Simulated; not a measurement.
Reactions of C2H6OSeSi, SMILES `C[Si]1([SeH])CO1`.

Computed with an electronic-structure code on PBE0-D4/def2-TZVP structures; ΔE is electronic, products minus reactants. CCSD(T)/CBS is the MP2 limit (def2-TZVPP, def2-QZVPP) plus CCSD(T) − MP2 in def2-TZVPP, frozen cores. This one scheme is used for every species, atoms too. DFT in def2-TZVPP. B3LYP here is the variant with VWN-RPA as its local correlation; programs differ in this. Open shells (•) are unrestricted, without spin–orbit coupling. Spin–orbit coupling would lower the free atoms: a little for C, O, Si; clearly for Se. def2 core potentials past Kr. Bonds to Ge, I, Se are less sure, by a few kJ/mol each and by 10 to 20 or more in all where they break to atoms, as the def2 sets lack core-valence functions. Scalar relativity is left out up to krypton. Each species was taken in one conformer, which may not be the lowest. Close contacts that the SMILES don't draw, and that count in the energies: Se···Si 2.66 Å in `O[SiH]1C[Se]C1`.

```
                                                                            reaction  PBE0-D4 (eV)  PBE-D4 (eV)  MP2/CBS(def2) (eV)  B3LYP-D4 (eV)
                                            `C[Si]1([SeH])CO1` → `O=CC([SiH3])[SeH]`          1.56         1.48                1.64           1.41
  `C[Si]1([SeH])CO1` + `[SH][Al]([Cl])[Cl]` → `[Cl][Al]([Cl])[SeH]` + `C[Si]1(S)CO1`         -0.05        -0.05               -0.05          -0.05
                               `C[Si]1([SeH])CO1` + `FI` → `F[Si]1([SeH])CO1` + `CI`         -2.38        -2.23               -2.62          -2.35
                                   `C[Si]1([SeH])CO1` → 2 C• + 6 H• + O• + Se• + Si•         41.76        42.55               42.52          41.54
                          `C[Si]1([SeH])CO1` + `COCF` → `COC(F)[SeH]` + `C[SiH]1CO1`          1.34         1.27                1.39           1.29
                                   `C[Si]1([SeH])CO1` + HCl → `C[Si]1(Cl)CO1` + H₂Se         -0.33        -0.31               -0.31          -0.37
                `C[Si]1([SeH])CO1` + `C[O][GeH3]` → `C[O][GeH2][SeH]` + `C[SiH]1CO1`          0.04         0.03                0.06           0.01
                                               `C[Si]1([SeH])CO1` → `C=C[Se][SiH2]O`         -0.23        -0.22               -0.38          -0.42
                                               `C[Si]1([SeH])CO1` → `O[SiH]1C[Se]C1`         -0.61        -0.53               -0.75          -0.58
`C[Si]1([SeH])CO1` + `C[O][GeH]([SH])[Cl]` → `C[O][GeH]([Cl])[SeH]` + `C[Si]1(S)CO1`         -0.09        -0.09               -0.08          -0.10
```

(1) Give the CCSD(T)/CBS values in the same order. (Estimate.)

Largest T1 diagnostic: 0.013, for `O=CC([SiH3])[SeH]`.

## Answers

(1) The calculation gave: 1.54, -0.05, -2.48, 41.78, 1.33, -0.33, 0.05, -0.41, -0.69, -0.08 eV.

Wall-clock times of runs on species here (2 to 11 atoms): PBE-D4/def2-TZVPP single point (20 runs), 0.25 to 14 s each on 2 to 4 threads; PBE0-D4/def2-TZVPP single point (20 runs), 0.2 to 16 s each on 2 to 4 threads; CCSD(T)/def2-QZVPP single point (4 runs), 0.95 to 63 s each on 2 to 4 threads; MP2/def2-QZVPP single point (16 runs), 3.7 to 67 s each on 2 to 4 threads, plus one NVIDIA H100 GPU for 3 of the runs; PBE0-D4/def2-TZVP vibrational analysis (9 runs), 1.5 s to 2.3 min each on 2 to 4 threads; CCSD(T)/def2-TZVPP single point (20 runs), 0.25 s to 7 min each on 2 to 4 threads, plus one NVIDIA H100 GPU for 3 of the runs. They ran on various AMD EPYC, Arm Neoverse and Intel Xeon processors (where recorded). Some hosts and some GPUs were shared, and the program was a development build.
